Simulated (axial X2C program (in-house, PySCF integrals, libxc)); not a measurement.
# Spin–orbit effects down a group: molecules with As, PBE0

Computed with an axial X2C code built on PySCF integrals, spin-free (one-electron X2C) or two-component (2c: spin–orbit coupling with atomic mean-field Coulomb and Gaunt terms, which also bring small scalar terms), in Dyall basis sets with cores contracted in-house; open shells are unrestricted.

Basis sets: As dyall-cv3z, At dyall-cv3z, Br dyall-cv3z, F dyall-av3z, I dyall-cv3z.

| molecule | spin-free state | Re (Å) | ωe (cm⁻¹) | De (eV) | 2c state | Re 2c (Å) | ωe 2c (cm⁻¹) | De 2c (eV) |
| --- | --- | --- | --- | --- | --- | --- | --- | --- |
| AsF | M_S = 1, Λ = 0 | 1.741 | 685.0 | 4.19 | Ω = 1 | 1.742 | 684.3 | 4.18 |
| AsBr | M_S = 1, Λ = 0 | 2.294 | 314.6 | 2.84 | Ω = 1 | 2.295 | 313.5 | 2.73 |
| AsI | M_S = 1, Λ = 0 | 2.488 | 260.3 | 2.45 | Ω = 1 | 2.493 | 257.2 | 2.19 |
| AsAt | M_S = 1, Λ = 0 | 2.575 | 230.8 | 2.23 | Ω = 1 | 2.612 | 212.6 | 1.59 |

(1) Work out the shifts from the spin-free to the two-component result.

Each entry is the lowest single determinant of a limited PBE0 search at one distance. De goes to single-determinant-based atoms at the same level (for ions the charge split of lowest energy) and is withheld (n/a) where an atom does not fit its ground term or J level. Main or longest-lived isotopes. One determinant is a doubtful description, or other states lie close, for AsF, AsBr, AsI, AsAt; these need not be ground states, and all values refer to the states named. Some open-shell Ω = 0 determinants are out of reach, so the Ω given for AsF, AsBr, AsI, AsAt need not be the lowest component. With several unpaired electrons the Ω given is that of one determinant, not necessarily of the lowest component. Some light 2c atoms are not at their ground J level, so De misses part of their lowering (0.04 eV or less). The functionals have no current term, which raises determinants with orbital currents.

Results:

(1) 

```tsv
molecule	2c state	ΔRe (Å)	Δωe (cm⁻¹)	ΔDe (eV)
AsF	Ω = 1	0.001	-0.7	-0.01
AsBr	Ω = 1	0.001	-1.1	-0.11
AsI	Ω = 1	0.005	-3.1	-0.26
AsAt	Ω = 1	0.037	-18.2	-0.64
```

Shifts of one unit in the last digit are rounding.

Timing: 8 timed runs behind this (inputs of 2 atoms) needed 4.2 to 39 s of wall time each (median 11 s), on 1 to 2 threads of Arm Neoverse V2 or Intel Xeon at 2.3 GHz (where recorded). Some hosts were shared with other jobs, which can slow a run.
